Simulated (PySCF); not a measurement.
Computed vibrations of [Lu(Cp)]2+

[Lu(Cp)]2+ (singlet in the valence; each metal's 4f electrons, 14 of them, lie in its core potential, out of spins and levels). PySCF 2.14.0, RKS PBE0, Lu lcecp-1-SVP with ECP60, C def2-SVP, H def2-SVP; non-relativistic Hamiltonian with scalar-relativistic core potentials where named; density fitting; no spin-orbit coupling. Central differences of gradients.

```xyz
11

Lu    0.0000    0.0000   -0.5743
C     1.2121    0.0000    1.5418
C     0.3746    1.1528    1.5418
C    -0.9806    0.7125    1.5418
C    -0.9806   -0.7124    1.5418
C     0.3746   -1.1528    1.5418
H     2.3071    0.0000    1.5817
H     0.7129    2.1941    1.5817
H    -1.8664    1.3561    1.5817
H    -1.8665   -1.3560    1.5817
H     0.7129   -2.1941    1.5817
```

Run from Python with OMP_NUM_THREADS=2. Where DIIS fails, smearing, a level shift and second-order steps follow.
It took 86 s on 2 threads of Arm Neoverse V1, with other jobs on the host.

**Question.** What are the harmonic wavenumbers and infrared intensities?

**Answer.** Modes are labelled in C5v; negative numbers are unstable modes, those under 60 cm⁻¹ near the noise; a finer grid moves soft modes by up to 10 cm⁻¹.
```tsv
cm⁻¹	km/mol	symmetry
285	1.7	e1
285	1.7	e1
338	2.1	a1
576	0.0	e2
576	0.0	e2
846	0.0	e2
846	0.0	e2
877	129.0	a1
891	7.6	e1
891	7.6	e1
960	0.0	e2
960	0.0	e2
1031	19.2	e1
1031	19.2	e1
1080	0.0	e2
1080	0.0	e2
1145	6.3	a1
1269	0.0	a2
1421	0.0	e2
1421	0.0	e2
1463	24.3	e1
1463	24.3	e1
3211	0.0	e2
3211	0.0	e2
3220	102.1	e1
3220	102.1	e1
3231	11.0	a1
```

**Question.** Is this a minimum?

**Answer.** Yes. Ideal gas at 298.15 K and 1 bar: S = 306.5 J/(mol K), Cp = 86.8 J/(mol K), H − H(0 K) = 15.6 kJ/mol (rigid rotor, harmonic modes, spin degeneracy alone, that of the 4f electrons in the core included).

An lcecp potential fixes the number of 4f electrons, so in runs with it no electron can move into or out of that shell.
